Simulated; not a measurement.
Molecule: hydrogen fluoride with 1 CH3OH, CH₅FO (charge 0, singlet). SMILES: CO.F
Geometry from a B3LYP-D3(BJ)/def2-TZVP optimisation:
```
O
H 1 0.9632
C 1 1.4338 2 109.55
H 3 1.0873 1 106.44 2 -179.38
H 3 1.0917 4 109.16 1 119.64
H 3 1.0923 4 108.99 5 120.05
H 1 1.6443 2 113.28 3 -123.90
F 7 0.9497 1 173.34 2 103.94
```
Charge 0, spin multiplicity 1.

Atomisation energy built up term by term with the program (kcal/mol; UHF references for open shells; valence terms freeze the core; atomic spin-orbit terms are left out). CBS marks a two-point X^-3 extrapolation of the correlation energy; Hartree-Fock from the larger set.

| term | basis | kcal/mol |
|---|---|---|
| Hartree-Fock | cc-pVQZ | 472.75 |
| CCSD correlation | CBS(cc-pVTZ,cc-pVQZ) | 181.46 |
| (T) | CBS(cc-pVTZ,cc-pVQZ) | 9.80 |
| core correlation | cc-pwCVTZ | 1.68 |
| scalar relativity (X2C) | cc-pVTZ-DK against cc-pVTZ | -0.69 |
| sum: De |  | 665.0 |

(T) makes 1.5 % of the CCSD(T) atomisation energy; under 5 % is typical of single-reference molecules.
